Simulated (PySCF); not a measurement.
C₆H₁₄BO₂, charge +1, singlet, geometry from GFN2-xTB (a state made from the parent by changing its charge); PySCF with DF-REVPBE/STO-3G.

Input for PySCF:
```python
from pyscf import gto, scf, dft

mol = gto.M(
    atom='''
C     2.96317956    1.18476801    0.62094433
C     2.58051972    0.14879604   -0.42069068
C     3.12348349   -1.23577095   -0.11563124
O     1.13701180    0.07292265   -0.49535854
B    -0.00067885   -0.11858499   -0.06626367
O    -1.13873377   -0.37372545    0.32727405
C    -2.58114361   -0.25777885    0.35979258
C    -2.94966756    1.17557007    0.69798031
C    -3.13467295   -0.71885513   -0.97658708
H     4.04299618    1.30141968    0.62563662
H     2.64416335    0.87004232    1.61190495
H     2.51665836    2.14926755    0.39275740
H     2.88638168    0.47338748   -1.42173933
H     2.78595596   -1.95695273   -0.85557903
H     4.20888899   -1.20479628   -0.13904308
H     2.80656929   -1.56437349    0.87144688
H    -2.88903868   -0.93752440    1.16238597
H    -4.02838961    1.25012099    0.80012942
H    -2.62858199    1.85177994   -0.09098790
H    -2.49586615    1.48280959    1.63679764
H    -2.81582930   -0.05320582   -1.77532808
H    -2.80706180   -1.72991203   -1.20459058
H    -4.21986813   -0.71309059   -0.93264588
''',
    basis='sto-3g',
    charge=1,
    verbose=4,
)

mf = dft.RKS(mol)
mf.xc = 'revpbe'
mf = mf.density_fit(auxbasis='def2-universal-jkfit')
mf.kernel()
```

What the program printed (banner, timings and long lists left out):

```
PySCF version 2.14.0

[INPUT] verbose = 4
[INPUT] num. atoms = 23
[INPUT] num. electrons = 70
[INPUT] charge = 1
[INPUT] spin (= nelec alpha-beta = 2S) = 0
[INPUT] symmetry False subgroup None
[INPUT] Mole.unit = angstrom
[INPUT] Symbol           X                Y                Z      unit          X                Y                Z       unit  Magmom
[INPUT]  1 C      2.963179560000   1.184768010000   0.620944330000 AA    5.599597826309   2.238887060046   1.173414722302 Bohr   0.0
[INPUT]  2 C      2.580519720000   0.148796040000  -0.420690680000 AA    4.876475529839   0.281183764020  -0.794990168357 Bohr   0.0
[INPUT]  3 C      3.123483490000  -1.235770950000  -0.115631240000 AA    5.902528350701  -2.335268648194  -0.218511375044 Bohr   0.0
[INPUT]  4 O      1.137011800000   0.072922650000  -0.495358540000 AA    2.148640902399   0.137803836778  -0.936091974064 Bohr   0.0
[INPUT]  5 B     -0.000678850000  -0.118584990000  -0.066263670000 AA   -0.001282840580  -0.224093153584  -0.125220188309 Bohr   0.0
[INPUT]  6 O     -1.138733770000  -0.373725450000   0.327274050000 AA   -2.151894954093  -0.706238746280   0.618458322177 Bohr   0.0
[INPUT]  7 C     -2.581143610000  -0.257778850000   0.359792580000 AA   -4.877654511071  -0.487131427205   0.679909437851 Bohr   0.0
[INPUT]  8 C     -2.949667560000   1.175570070000   0.697980310000 AA   -5.574063846914   2.221505472536   1.318991626239 Bohr   0.0
[INPUT]  9 C     -3.134672950000  -0.718855130000  -0.976587080000 AA   -5.923673365582  -1.358439318939  -1.845482117989 Bohr   0.0
[INPUT] 10 H      4.042996180000   1.301419680000   0.625636620000 AA    7.640155502863   2.459326768319   1.182281865299 Bohr   0.0
[INPUT] 11 H      2.644163350000   0.870042320000   1.611904950000 AA    4.996744560112   1.644141701581   3.046058894331 Bohr   0.0
[INPUT] 12 H      2.516658360000   2.149267550000   0.392757400000 AA    4.755795049497   4.061527037915   0.742203919396 Bohr   0.0
[INPUT] 13 H      2.886381680000   0.473387480000  -1.421739330000 AA    5.454470866162   0.894572687998  -2.686697954223 Bohr   0.0
[INPUT] 14 H      2.785955960000  -1.956952730000  -0.855579030000 AA    5.264693759500  -3.698104698420  -1.616810044621 Bohr   0.0
[INPUT] 15 H      4.208888990000  -1.204796280000  -0.139043080000 AA    7.953647479797  -2.276735005095  -0.262753340716 Bohr   0.0
[INPUT] 16 H      2.806569290000  -1.564373490000   0.871446880000 AA    5.303647307715  -2.956237452630   1.646795935307 Bohr   0.0
[INPUT] 17 H     -2.889038680000  -0.937524400000   1.162385970000 AA   -5.459491868475  -1.771664351097   2.196591134337 Bohr   0.0
[INPUT] 18 H     -4.028389610000   1.250120990000   0.800129420000 AA   -7.612553085943   2.362386293670   1.512025468007 Bohr   0.0
[INPUT] 19 H     -2.628581990000   1.851779940000  -0.090987900000 AA   -4.967300057064   3.499356929564  -0.171942211649 Bohr   0.0
[INPUT] 20 H     -2.495866150000   1.482809590000   1.636797640000 AA   -4.716503467073   2.802104019979   3.093099260934 Bohr   0.0
[INPUT] 21 H     -2.815829300000  -0.053205820000  -1.775328080000 AA   -5.321146190526  -0.100544428033  -3.354883852450 Bohr   0.0
[INPUT] 22 H     -2.807061800000  -1.729912030000  -1.204590580000 AA   -5.304578016729  -3.269059956290  -2.276346288431 Bohr   0.0
[INPUT] 23 H     -4.219868130000  -0.713090590000  -0.932645880000 AA   -7.974395047481  -1.347545917105  -1.762445284404 Bohr   0.0

nuclear repulsion = 443.527153382884
number of shells = 41
number of NR pGTOs = 177
number of NR cGTOs = 59
basis = sto-3g
ecp = {}

******** <class 'pyscf.df.df_jk.DFRKS'> ********
method = DFRKS
initial guess = minao
damping factor = 0
level_shift factor = 0
DIIS = <class 'pyscf.scf.diis.CDIIS'>
diis_start_cycle = 1
diis_space = 8
diis_damp = 0
SCF conv_tol = 1e-09
SCF conv_tol_grad = None
SCF max_cycles = 50
direct_scf = False
XC library pyscf.dft.libxc version 7.1.2
    S. Lehtola, C. Steigemann, M. J. T. Oliveira, and M. A. L. Marques,  SoftwareX 7, 1–5 (2018)
XC functionals = revpbe
    Y. Zhang and W. Yang,  Phys. Rev. Lett. 80, 890 (1998)
    J. P. Perdew, K. Burke, and M. Ernzerhof,  Phys. Rev. Lett. 77, 3865 (1996)
    J. P. Perdew, K. Burke, and M. Ernzerhof,  Phys. Rev. Lett. 78, 1396 (1997)
radial grids:
    Treutler-Ahlrichs [JCP 102, 346 (1995); DOI:10.1063/1.469408] (M4) radial grids

becke partition: Becke, JCP 88, 2547 (1988); DOI:10.1063/1.454033
pruning grids: <function nwchem_prune>
grids dens level: 3
symmetrized grids: False
atomic radii adjust function: <function treutler_atomic_radii_adjust>
small_rho_cutoff = 0
Set gradient conv threshold to 3.16228e-05
Initial guess from minao.
tot grids = 264232
init E= -407.992364970879
  HOMO = -0.350296648110242  LUMO = -0.00158095815576531  gap/eV = 9.48904
cycle= 1 E= -406.831123776456  delta_E= 1.16  |g|= 0.665  |ddm|= 5.92
  HOMO = -0.299660209099043  LUMO = -0.0913198937205695  gap/eV = 5.66923
cycle= 2 E= -406.611658143875  delta_E= 0.219  |g|= 1.13  |ddm|= 1.95
  HOMO = -0.393914802777591  LUMO = -0.105634604712026  gap/eV = 7.84450
cycle= 3 E= -406.964290601162  delta_E= -0.353  |g|= 0.103  |ddm|= 1.23
  HOMO = -0.387103742850481  LUMO = -0.101784938636809  gap/eV = 7.76392
cycle= 4 E= -406.96746189916  delta_E= -0.00317  |g|= 0.0151  |ddm|= 0.145
  HOMO = -0.387487107886358  LUMO = -0.102185924788675  gap/eV = 7.76344
cycle= 5 E= -406.96752758632  delta_E= -6.57e-05  |g|= 0.0017  |ddm|= 0.02
  HOMO = -0.387823148070887  LUMO = -0.102603365480677  gap/eV = 7.76123
cycle= 6 E= -406.967528478158  delta_E= -8.92e-07  |g|= 0.000585  |ddm|= 0.00321
  HOMO = -0.387797905748326  LUMO = -0.102522998882984  gap/eV = 7.76273
cycle= 7 E= -406.967528600405  delta_E= -1.22e-07  |g|= 0.000144  |ddm|= 0.000917
  HOMO = -0.38778983731657  LUMO = -0.102509975292162  gap/eV = 7.76286
cycle= 8 E= -406.96752860556  delta_E= -5.15e-09  |g|= 6.17e-05  |ddm|= 0.000212
  HOMO = -0.387793468675282  LUMO = -0.102513799796555  gap/eV = 7.76286
cycle= 9 E= -406.96752860625  delta_E= -6.9e-10  |g|= 3.84e-05  |ddm|= 0.000105
  HOMO = -0.387795836007282  LUMO = -0.102516274407427  gap/eV = 7.76285
cycle= 10 E= -406.967528606665  delta_E= -4.15e-10  |g|= 1.55e-06  |ddm|= 4.44e-05
  HOMO = -0.387795607422875  LUMO = -0.102515771863008  gap/eV = 7.76286
Extra cycle  E= -406.967528606667  delta_E= -1.14e-12  |g|= 2.09e-06  |ddm|= 5.36e-06
converged SCF energy = -406.967528606667
```
